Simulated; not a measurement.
**Molecular dynamics of F4H3HfN**

input.yaml

```yaml
crystal:
  periodic: [false, false, false]
  atoms:
    - { symbol: Hf, position_ang: [-0.483012, 0.766223, -0.312826] }
    - { symbol: F, position_ang: [-1.280761, -1.197276, 0.600536] }
    - { symbol: F, position_ang: [-1.484829, 0.317102, -1.883375] }
    - { symbol: F, position_ang: [-1.332651, 1.66678, 1.150053] }
    - { symbol: F, position_ang: [0.643059, 2.160136, -0.988064] }
    - { symbol: H, position_ang: [-0.292158, -1.362788, 0.621658] }
    - { symbol: "N", position_ang: [1.018483, -0.687145, 0.249958] }
    - { symbol: H, position_ang: [1.646716, -0.506397, 1.018436] }
    - { symbol: H, position_ang: [1.565252, -1.156637, -0.456277] }
basis:
  gaussian: { orbitals: def2-SVP }
hamiltonian:
  xc: hf
md:
  timestep: 0.5
  n_steps: 200
  ensemble: nve
  temperature: 300.0
  initial_velocities: maxwell_boltzmann
  seed: 8276
```

Launched with:

```bash
$ dft run input.yaml --threads 2 --pin off --max-ram 3072MiB --backend cpu --events-out ev --progress --plain --runs-dir out
```

It starts at the highest image of a converged band. Of that band: Neighbouring images differ by up to 1.5 eV, so the band resolves the path poorly. A vibrational analysis at the climbing image gives one clearly imaginary mode, 279i cm⁻¹: a first-order saddle point.

Output, in part (one step line in 7, the closing report, with atoms numbered from 0):

```
md step     0: t =     0.00 fs  T =   300.0 K  F+E_penalty+E_count = -13642.92946826 eV  E_kin = 0.271446 eV  conserved = -13642.65802227 eV  (38 SCF iters)
md step     7: t =     3.50 fs  T =   213.3 K  F+E_penalty+E_count = -13642.84996462 eV  E_kin = 0.192955 eV  conserved = -13642.65700978 eV  (37 SCF iters)
md step    14: t =     7.00 fs  T =   162.8 K  F+E_penalty+E_count = -13642.80327088 eV  E_kin = 0.147327 eV  conserved = -13642.65594410 eV  (38 SCF iters)
md step    21: t =    10.50 fs  T =   393.4 K  F+E_penalty+E_count = -13643.01261386 eV  E_kin = 0.355976 eV  conserved = -13642.65663738 eV  (37 SCF iters)
md step    28: t =    14.00 fs  T =   540.8 K  F+E_penalty+E_count = -13643.14645246 eV  E_kin = 0.489325 eV  conserved = -13642.65712734 eV  (38 SCF iters)
md step    35: t =    17.50 fs  T =   688.0 K  F+E_penalty+E_count = -13643.28034436 eV  E_kin = 0.622502 eV  conserved = -13642.65784234 eV  (39 SCF iters)
md step    42: t =    21.00 fs  T =  1126.1 K  F+E_penalty+E_count = -13643.67819771 eV  E_kin = 1.018917 eV  conserved = -13642.65928090 eV  (38 SCF iters)
md step    49: t =    24.50 fs  T =  1297.7 K  F+E_penalty+E_count = -13643.83199075 eV  E_kin = 1.174151 eV  conserved = -13642.65783948 eV  (39 SCF iters)
md step    56: t =    28.00 fs  T =  1371.1 K  F+E_penalty+E_count = -13643.89665261 eV  E_kin = 1.240632 eV  conserved = -13642.65602099 eV  (39 SCF iters)
md step    63: t =    31.50 fs  T =  1643.1 K  F+E_penalty+E_count = -13644.14528264 eV  E_kin = 1.486732 eV  conserved = -13642.65855090 eV  (38 SCF iters)
md step    70: t =    35.00 fs  T =  1543.7 K  F+E_penalty+E_count = -13644.05590058 eV  E_kin = 1.396787 eV  conserved = -13642.65911366 eV  (38 SCF iters)
md step    77: t =    38.50 fs  T =  1251.7 K  F+E_penalty+E_count = -13643.79066872 eV  E_kin = 1.132587 eV  conserved = -13642.65808155 eV  (38 SCF iters)
md step    84: t =    42.00 fs  T =   991.7 K  F+E_penalty+E_count = -13643.55440800 eV  E_kin = 0.897317 eV  conserved = -13642.65709121 eV  (38 SCF iters)
md step    91: t =    45.50 fs  T =   909.4 K  F+E_penalty+E_count = -13643.47920577 eV  E_kin = 0.822834 eV  conserved = -13642.65637129 eV  (38 SCF iters)
md step    98: t =    49.00 fs  T =  1284.2 K  F+E_penalty+E_count = -13643.82069478 eV  E_kin = 1.162003 eV  conserved = -13642.65869172 eV  (38 SCF iters)
md step   105: t =    52.50 fs  T =  1356.1 K  F+E_penalty+E_count = -13643.88569787 eV  E_kin = 1.227012 eV  conserved = -13642.65868567 eV  (38 SCF iters)
md step   112: t =    56.00 fs  T =  1230.0 K  F+E_penalty+E_count = -13643.77052227 eV  E_kin = 1.112963 eV  conserved = -13642.65755967 eV  (38 SCF iters)
md step   119: t =    59.50 fs  T =  1242.7 K  F+E_penalty+E_count = -13643.78234498 eV  E_kin = 1.124464 eV  conserved = -13642.65788116 eV  (38 SCF iters)
md step   126: t =    63.00 fs  T =   969.5 K  F+E_penalty+E_count = -13643.53407353 eV  E_kin = 0.877209 eV  conserved = -13642.65686457 eV  (39 SCF iters)
md step   133: t =    66.50 fs  T =   873.0 K  F+E_penalty+E_count = -13643.44734394 eV  E_kin = 0.789919 eV  conserved = -13642.65742488 eV  (39 SCF iters)
md step   140: t =    70.00 fs  T =   948.3 K  F+E_penalty+E_count = -13643.51638858 eV  E_kin = 0.858058 eV  conserved = -13642.65833086 eV  (37 SCF iters)
md step   147: t =    73.50 fs  T =   903.7 K  F+E_penalty+E_count = -13643.47524790 eV  E_kin = 0.817730 eV  conserved = -13642.65751835 eV  (38 SCF iters)
md step   154: t =    77.00 fs  T =  1140.4 K  F+E_penalty+E_count = -13643.68963952 eV  E_kin = 1.031885 eV  conserved = -13642.65775448 eV  (39 SCF iters)
md step   161: t =    80.50 fs  T =  1318.8 K  F+E_penalty+E_count = -13643.85073104 eV  E_kin = 1.193264 eV  conserved = -13642.65746692 eV  (38 SCF iters)
md step   168: t =    84.00 fs  T =  1362.7 K  F+E_penalty+E_count = -13643.89018226 eV  E_kin = 1.232964 eV  conserved = -13642.65721801 eV  (39 SCF iters)
md step   175: t =    87.50 fs  T =  1554.8 K  F+E_penalty+E_count = -13644.06594511 eV  E_kin = 1.406823 eV  conserved = -13642.65912209 eV  (38 SCF iters)
md step   182: t =    91.00 fs  T =  1258.2 K  F+E_penalty+E_count = -13643.79696302 eV  E_kin = 1.138414 eV  conserved = -13642.65854942 eV  (38 SCF iters)
md step   189: t =    94.50 fs  T =   928.2 K  F+E_penalty+E_count = -13643.49700406 eV  E_kin = 0.839850 eV  conserved = -13642.65715393 eV  (39 SCF iters)
md step   196: t =    98.00 fs  T =  1000.3 K  F+E_penalty+E_count = -13643.56256863 eV  E_kin = 0.905047 eV  conserved = -13642.65752168 eV  (38 SCF iters)
md step   200: t =   100.00 fs  T =  1038.7 K  F+E_penalty+E_count = -13643.59827693 eV  E_kin = 0.939840 eV  conserved = -13642.65843716 eV  (64 SCF iters)
Total energy: -13643.59827693 eV, -501.3929887142 hartree
Atom 0 at    -0.629915     0.669502    -0.267458 Å, force     2.393042     5.413979    -2.081865 eV/Å
Atom 1 at    -1.216903    -0.863495     0.478891 Å, force    -1.554637    -4.127633     2.040545 eV/Å
Atom 2 at    -1.469845     0.784527    -2.007122 Å, force     0.077775    -0.286327     0.537030 eV/Å
Atom 3 at    -1.258122     2.157828     0.840579 Å, force     0.074884    -1.098705    -0.419282 eV/Å
Atom 4 at     1.073184     1.525845    -0.708338 Å, force    -0.628443     1.342373    -0.694592 eV/Å
Atom 5 at     2.205392    -0.753616    -0.813665 Å, force    -0.469673     1.163295     1.047006 eV/Å
Atom 6 at     1.829544    -0.449498     0.107364 Å, force     0.900889    -3.618368     0.884164 eV/Å
Atom 7 at     2.175365    -1.249212     0.712655 Å, force    -0.936737     1.698431    -0.823313 eV/Å
Atom 8 at     2.283184     0.400023     0.418672 Å, force     0.142900    -0.487046    -0.489694 eV/Å
Dipole moment:     0.797386    -0.783049     0.246219 e Å
```

The run went to its last step. The conserved energy stayed within 0.24 meV per atom of its start (net change -0.046 meV per atom), so the integration is sound. The kinetic energy rose, since the run started high on the potential surface and went downhill. A run of 0.1 ps of so small a system gives no equilibrium averages. The orbitals stay closed-shell, which can raise the energy where a bond breaks towards radicals; this wasn't checked here.

Between its relaxed ends the band would form Hf1–H6, F2–H6 and break H6–N7. These pairs go: Hf1–H6 2.33 → 3.22 Å, F2–H6 1.00 → 3.66 Å, H6–N7 1.52 → 1.04 Å. In the last frame they stand as before the step (other bonds may differ from the relaxed reactants and products). It ends as one piece, F4H3HfN. Pairs count as bonded within 1.25 times the sum of covalent radii (0.12 Å more for H–H).

Last frame:

```xyz
9
Properties=species:S:1:pos:R:3
Hf -0.630 0.669 -0.268
F -1.217 -0.864 0.479
F -1.470 0.784 -2.007
F -1.258 2.158 0.841
F 1.073 1.526 -0.708
H 2.205 -0.754 -0.814
N 1.829 -0.450 0.107
H 2.175 -1.249 0.713
H 2.283 0.400 0.419
```

Time of the run: 6 min on 2 threads of AMD EPYC 7R43 64-Core Processor (Zen 3) (shared host), peak memory 0.27 GiB.
